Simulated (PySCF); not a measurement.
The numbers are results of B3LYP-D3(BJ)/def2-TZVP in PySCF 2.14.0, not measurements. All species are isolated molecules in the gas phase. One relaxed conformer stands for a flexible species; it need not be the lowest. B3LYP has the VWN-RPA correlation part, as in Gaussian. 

Reference species (SMILES): `C=CC1C=C1` (C–C–C–C torsion 150°) (neutral, multiplicity 1).

- LUMO = -0.58 eV
- HOMO = -6.64 eV

Changed species: `C=C1CC1=C`.

Give the shifts of the LUMO and HOMO.

the LUMO falls by 0.89 eV, to -1.47 eV; the HOMO drops by 0.16 eV, to -6.80 eV.
